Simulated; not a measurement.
Reaction (ligand exchange at the Al–C bond): `[CH3][AlH][S]CF` + H–F → `FC[S][AlH][F]` + CH₄

Program: an electronic-structure code. Geometries: PBE0-D4/def2-TZVP. ΔE: electronic, gas phase. CCSD(T)/CBS is the MP2 limit (def2-TZVPP, def2-QZVPP) plus CCSD(T) − MP2 in def2-TZVPP, frozen cores. This one scheme is used for every species. Functionals use def2-TZVPP. Each species was taken in one conformer, which may not be the lowest. Close contacts that the SMILES don't draw, and that count in the energies: Al···F 1.96 Å in `FC[S][AlH][F]`.

```csv
species,PBE energy (Eh)
`[CH3][AlH][S]CF`,-819.89956
H–F,-100.39340
`FC[S][AlH][F]`,-879.90178
CH₄,-40.46430
```

(1) Work out ΔE.

Largest T1 diagnostic among the species: 0.013.

Answers

(1) ΔE = (-879.90178) + (-40.46430) − (-819.89956) − (-100.39340) = -0.07312 Eh = -1.99 eV. CCSD(T)/CBS gives -2.15 eV.

The D4 term adds +0.03 eV with B3LYP and +0.02 eV with PBE0; it sums over pairs of atoms, weighted by their polarisabilities, and B3LYP, whose exchange is more repulsive, gets the larger term. In def2-TZVPP, CCSD(T) changes the Hartree–Fock value by +0.11 eV (the triples alone add +0.01 eV) and MP2 changes it by +0.10 eV.

B3LYP here is the variant with VWN-RPA as its local correlation; programs differ in this.

Wall times of runs on species here (2 to 11 atoms): PBE0-D4/def2-TZVPP single point (4 runs), 0.15 to 4.7 s each; CCSD(T)/def2-TZVPP single point (4 runs), 0.25 s to 2.5 min each. They ran on 2 to 4 threads of Arm Neoverse V1 (where recorded). Some hosts were shared, so the times are rough. The program was a development build.
